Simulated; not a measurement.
Reactions of C2H8BFSi, SMILES `BC[SiH](C)F`.

Calculated with an electronic-structure code (gas phase, PBE0-D4/def2-TZVP geometries, no zero-point term in ΔE). CCSD(T)/CBS adds triple-zeta CCSD(T) − MP2 to the extrapolated MP2 energy (def2 sets, frozen cores). This one scheme is used for every species, atoms too. Functionals use def2-TZVPP. Open shells (•) are unrestricted, without spin–orbit coupling. Spin–orbit coupling would lower the free atoms: a little for B, C, F, Si. For Se outer-core shells are correlated without core-valence functions, so the limit isn't a true one: a few kJ/mol of doubt a bond, and 10 to 20 or more in all where bonds break to atoms. Scalar relativity is left out up to krypton. One conformer a species, not always the lowest.

```csv
reaction,CCSD(T)/CBS(def2) (eV)
`BC[SiH](C)F` + HCl → `BC[SiH](C)Cl` + H–F,?
`BC[SiH](C)F` + H₂O → `BC[SiH](O)F` + CH₄,-1.14
`BC[SiH](C)F` → `BC` + `C[Si]F`,2.27
`BC[SiH](C)F` + `O[SiH2][AlH2]` → `BCO[SiH2][AlH2]` + `C[SiH2]F`,1.34
`BC[SiH](C)F` → `BC(C)(F)[SiH3]`,3.16
`BC[SiH](C)F` + `O[SiH](O)S` → `C[SiH](F)S[SiH](O)O` + `BC`,-0.64
`BC[SiH](C)F` + H₂Se → `C[SiH](F)[SeH]` + `BC`,?
`BC[SiH](C)F` → `BC[SiH2]CF`,?
`BC[SiH](C)F` + H₂ → `BC[SiH2]F` + CH₄,-0.15
`BC[SiH](C)F` → B• + 2 C• + F• + 8 H• + Si•,50.66
```

Fill in the missing values. (An estimate is asked.)

The calculation gave: `BC[SiH](C)F` + HCl → `BC[SiH](C)Cl` + H–F: +0.36 eV; `BC[SiH](C)F` + H₂Se → `C[SiH](F)[SeH]` + `BC`: -0.50 eV; `BC[SiH](C)F` → `BC[SiH2]CF`: +2.72 eV.

Largest T1 diagnostic: 0.014, for B•.

Wall times of runs on species here (2 to 14 atoms): PBE0-D4/def2-TZVPP single point (20 runs), 0.05 to 6 s each on 2 to 4 threads, plus one NVIDIA H100 GPU for one of the runs; PBE0-D4/def2-TZVP vibrational analysis (16 runs), 0.15 s to 2.5 min each on 2 to 4 threads. They ran on various AMD EPYC and Arm Neoverse processors (where recorded). Some hosts and some GPUs were shared with other jobs. The program was a development build.
